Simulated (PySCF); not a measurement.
C4H5F3.
SMILES with atom numbers: `[F:1][C:2]([F:3])([F:4])[CH:5]1[CH2:6][CH2:7]1` (hydrogens: H8 on C5; H9, H10 on C6; H11, H12 on C7)

The same species was optimised twice, with GFN2-xTB and with PBE0-D3(BJ)/def2-SVP (PySCF), and the same property calculations (PySCF, gas phase) were run on both structures.

```tsv
coordinate	GFN2-xTB	PBE0-D3(BJ)/def2-SVP	change
C2–F3 (Å)	1.346	1.337	-0.009
C2–F4 (Å)	1.346	1.338	-0.008
C2–C5 (Å)	1.499	1.493	-0.006
C5–C7 (Å)	1.502	1.498	-0.004
C5–C6 (Å)	1.501	1.498	-0.003
C6–C7 (Å)	1.494	1.497	+0.003
F1–C2 (Å)	1.340	1.341	+0.001
F1–C2–C5 (°)	113.3	111.9	-1.4
F3–C2–F4 (°)	105.9	107.1	+1.2
F1–C2–F3 (°)	106.4	107.3	+0.9
F1–C2–F4 (°)	106.4	107.3	+0.9
C2–C5–C6 (°)	118.9	119.7	+0.8
C2–C5–C7 (°)	118.9	119.7	+0.8
F4–C2–C5 (°)	112.2	111.5	-0.7
F3–C2–C5 (°)	112.2	111.5	-0.7
F1–C2–C5–C6 (°)	-35	-35	0
```

Rotational constants: A = 4478, B = 2136, C = 2013 MHz (GFN2-xTB) against A = 4466, B = 2155, C = 2029 MHz (PBE0-D3(BJ)/def2-SVP). Point groups within 0.08 Å: Cs and Cs. Atoms that the bonding makes alike are paired by their places after alignment.

On the GFN2-xTB structure: lowest singlet, TDDFT (eV) 8.83 [CAM-B3LYP/def2-SVPD]; lowest triplet, Tamm–Dancoff (eV) 8.64 [CAM-B3LYP/def2-SVPD]; isotropic polarisability (au) 48.0 [CAM-B3LYP/def2-SVPD]; HOMO (eV) -10.75 [CAM-B3LYP/def2-SVPD]; LUMO (eV) 1.35 [CAM-B3LYP/def2-SVPD]; dipole (D) 2.79 [CAM-B3LYP/def2-SVPD]; HOMO (eV) -9.27 [PBE0/pcSseg-1]; LUMO (eV) 1.31 [PBE0/pcSseg-1]; dipole (D) 2.60 [PBE0/pcSseg-1]; GIAO shielding of F1/F3/F4 (mean) (ppm) 256.3 [PBE0/pcSseg-1]; GIAO shielding of C2 (ppm) 50.8 [PBE0/pcSseg-1]; GIAO shielding of C5 (ppm) 170.4 [PBE0/pcSseg-1]; GIAO shielding of C6/C7 (mean) (ppm) 182.6 [PBE0/pcSseg-1].

**Question.** What do these properties become on the PBE0-D3(BJ)/def2-SVP structure?

**Answer.** 
```json
{"property": "lowest singlet, TDDFT (eV)", "level": "CAM-B3LYP/def2-SVPD", "on GFN2-xTB": "8.83", "on PBE0-D3(BJ)/def2-SVP": "8.77", "change": "-0.06"}
{"property": "lowest triplet, Tamm–Dancoff (eV)", "level": "CAM-B3LYP/def2-SVPD", "on GFN2-xTB": "8.64", "on PBE0-D3(BJ)/def2-SVP": "8.56", "change": "-0.08"}
{"property": "isotropic polarisability (au)", "level": "CAM-B3LYP/def2-SVPD", "on GFN2-xTB": "48.0", "on PBE0-D3(BJ)/def2-SVP": "48.3", "change": "+0.3"}
{"property": "HOMO (eV)", "level": "CAM-B3LYP/def2-SVPD", "on GFN2-xTB": "-10.75", "on PBE0-D3(BJ)/def2-SVP": "-10.71", "change": "+0.04"}
{"property": "LUMO (eV)", "level": "CAM-B3LYP/def2-SVPD", "on GFN2-xTB": "1.35", "on PBE0-D3(BJ)/def2-SVP": "1.35", "change": "0.00"}
{"property": "dipole (D)", "level": "CAM-B3LYP/def2-SVPD", "on GFN2-xTB": "2.79", "on PBE0-D3(BJ)/def2-SVP": "2.62", "change": "-0.17"}
{"property": "energy, GFN2-xTB geometry as zero (kcal/mol)", "level": "CAM-B3LYP/def2-SVPD", "on GFN2-xTB": "0.0", "on PBE0-D3(BJ)/def2-SVP": "-0.3", "change": "-0.3"}
{"property": "HOMO (eV)", "level": "PBE0/pcSseg-1", "on GFN2-xTB": "-9.27", "on PBE0-D3(BJ)/def2-SVP": "-9.22", "change": "+0.05"}
{"property": "LUMO (eV)", "level": "PBE0/pcSseg-1", "on GFN2-xTB": "1.31", "on PBE0-D3(BJ)/def2-SVP": "1.27", "change": "-0.04"}
{"property": "dipole (D)", "level": "PBE0/pcSseg-1", "on GFN2-xTB": "2.60", "on PBE0-D3(BJ)/def2-SVP": "2.42", "change": "-0.18"}
{"property": "energy, GFN2-xTB geometry as zero (kcal/mol)", "level": "PBE0/pcSseg-1", "on GFN2-xTB": "0.0", "on PBE0-D3(BJ)/def2-SVP": "-0.3", "change": "-0.3"}
{"property": "GIAO shielding of F1/F3/F4 (mean) (ppm)", "level": "PBE0/pcSseg-1", "on GFN2-xTB": "256.3", "on PBE0-D3(BJ)/def2-SVP": "261.3", "change": "+5.0"}
{"property": "GIAO shielding of C2 (ppm)", "level": "PBE0/pcSseg-1", "on GFN2-xTB": "50.8", "on PBE0-D3(BJ)/def2-SVP": "52.7", "change": "+1.9"}
{"property": "GIAO shielding of C5 (ppm)", "level": "PBE0/pcSseg-1", "on GFN2-xTB": "170.4", "on PBE0-D3(BJ)/def2-SVP": "169.4", "change": "-1.0"}
{"property": "GIAO shielding of C6/C7 (mean) (ppm)", "level": "PBE0/pcSseg-1", "on GFN2-xTB": "182.6", "on PBE0-D3(BJ)/def2-SVP": "181.0", "change": "-1.6"}
```

The heavy atoms differ by 0.013 Å rms after alignment (one structure mirrored). Among bonds between heavy atoms C2–F3 and C2–F4 change most and about equally (-0.009 to -0.008 Å). Changes are differences of the printed values. Neither structure is proved a minimum here.

Shape of the structure used: `[F:1][C:2]([F:3])([F:4])[CH:5]1[CH2:6][CH2:7]1`: F1–C2–C5–C6 -35°.

Wall time of the runs with 12 atoms in the input: PBE0/pcSseg-1 NMR shielding (2 runs), 11 to 14 s each; TDDFT CAM-B3LYP/def2-SVPD (2 runs), 33 to 92 s each; PBE0-D3(BJ)/def2-SVP geometry optimisation, 66 s. They ran on one thread (processor not recorded). Each time covers all that its run computed.
